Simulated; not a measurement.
`C=CCB(F)F` + H–F → `FB(F)F` + `C=CC` at 700 K and 1 bar (ligand exchange at a B–C bond).

Program: an electronic-structure code. Geometries: PBE0-D4/def2-TZVP. ΔE: electronic, gas phase. CBS: MP2 limit from def2 TZ/QZ plus the TZ coupled-cluster correction, frozen cores. This one scheme is used for every species. One conformer a species, not always the lowest.

```tsv
species	CCSD(T)/CBS energy (Eh)	H − E (kJ/mol)	S (J/(mol·K))
`C=CCB(F)F`	-341.65908	286.5	461.6
H–F	-100.39570	45.2	198.5
`FB(F)F`	-324.35731	69.5	306.2
`C=CC`	-117.74610	260.0	340.6
```

H − E and S are ideal-gas, rigid-rotor, harmonic terms from PBE0-D4/def2-TZVP, for one conformer and one mirror image of each species. 1 Eh = 2625.50 kJ/mol, R = 8.31446 J/(mol·K).

Q: By hand: ΔE, ΔH, ΔS and ΔG.

A: ΔE = (-324.35731) + (-117.74610) − (-341.65908) − (-100.39570) = -0.04863 Eh = -127.7 kJ/mol. Δ(H − E) = 69.5 + 260.0 − 286.5 − 45.2 = -2.2, so ΔH = -129.9 kJ/mol. ΔS = 306.2 + 340.6 − 461.6 − 198.5 = -13.3 J/(mol·K). ΔG = -129.9 − 700 × (-13.3)/1000 = -120.6 kJ/mol.

Q: By hand: the equilibrium constant, and the temperature at which ΔG would vanish if ΔH and ΔS stayed fixed.

A: log₁₀ K = −ΔG/(RT ln 10) = 9.0. ΔG = 0 at ΔH/ΔS = 9767 K, far beyond where these terms or the molecules hold.

The number of gas molecules stays the same, so ΔS is small and ΔH decides. A doubt of 5 kJ/mol in ΔE shifts log₁₀ K by 0.4 here. Other conformers and mirror images would add mixing entropy, several J/(mol·K) or more a flexible species. Modes under 60 cm⁻¹, often nearly free rotors, make the harmonic entropy too high. These are equilibria of isolated gas molecules and say nothing of rates. Largest T1 diagnostic: 0.012 (customary marks: 0.02 for closed shells, 0.045 for open ones).

Wall-clock times of runs on species here (2 to 11 atoms): PBE0-D4/def2-TZVP relaxation (4 runs), 0.76 to 33 s each; PBE0-D4/def2-TZVP vibrational analysis (4 runs), 1.2 to 80 s each. They ran on 2 to 4 threads of AMD EPYC 9R45 or Intel Xeon 6975P-C (where recorded). Some hosts were shared, so the times are rough. The program was a development build.
